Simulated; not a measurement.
Program: an electronic-structure code. Geometries: PBE0-D4/def2-TZVP. ΔE: electronic, gas phase. CCSD(T)/CBS adds triple-zeta CCSD(T) − MP2 to the extrapolated MP2 energy (def2 sets, frozen cores). DFT in def2-TZVPP. HSE06 is defined as in plane-wave codes. def2 core potentials past Kr. For Sn outer-core shells are correlated without core-valence functions, which leaves a few kJ/mol of doubt a bond. Each species was taken in one conformer, which may not be the lowest.

`C[CH2][SnH3]` + `CCS` → `CC(C)S` + `[CH3][SnH3]`  (formal exchange of groups at a C–C bond)

```csv
level,ΔE (eV)
LDA (SPW92),-0.22
r2SCAN0-D4,-0.20
HSE06-D4,-0.18
BHLYP-D4,-0.18
PBE-QIDH,-0.20
CAM-B3LYP,-0.18
SCS-MP2/def2-TZVPP,-0.20
MP2/def2-QZVPP,-0.22
```

Problem. What does CCSD(T)/CBS give? (An estimate is asked.)

Solution. The calculation gave: -0.20 eV. The listed levels differ from it by -0.02, 0.00, 0.02, 0.02, 0.00, 0.02, 0.00, -0.02 eV.

Problem. What do rigid-rotor, harmonic-oscillator terms from PBE0-D4/def2-TZVP frequencies (298.15 K, 1 bar) make of the CCSD(T)/CBS value? (Estimate.)

Solution. The program gave: ΔZPE = -0.02 eV, ΔH = -0.22 eV, ΔS = -14 J/(mol·K), ΔG = -0.18 eV.

Largest T1 diagnostic among the species: 0.012.

In def2-TZVPP, CCSD(T) changes the Hartree–Fock value by −0.04 eV (the triples alone add −0.01 eV) and MP2 changes it by −0.06 eV. Leaving LDA and LC-ωPBE aside and taking each functional with its dispersion term where it has one, the values, not all of them listed here, spread over 0.05 eV, from B97M-V to BLYP-D4. LDA lies −0.06 eV from PBE without D4. From BLYP to BHLYP (50 % exact exchange), in def2-TZVPP and without D4, ΔE moves by −0.03 eV.

CCSD(T)/CBS has its own doubt, a few kJ/mol and more with outer-core shells, so smaller differences from it don't rank the levels.

Wall-clock times of runs on species here (8 to 12 atoms): BLYP-D4/def2-TZVPP single point (4 runs), 0.75 to 1.4 s each; BHLYP-D4/def2-TZVPP single point (4 runs), 0.9 to 2.1 s each; PBE0-D4/def2-TZVP relaxation (4 runs), 4.8 to 13 s each; PBE0-D4/def2-TZVP vibrational analysis (4 runs), 30 to 93 s each. They ran on 2 to 4 threads of Arm Neoverse V2 or Intel Xeon Platinum 8259CL (where recorded). Some hosts were shared with other jobs. The program was a development build.
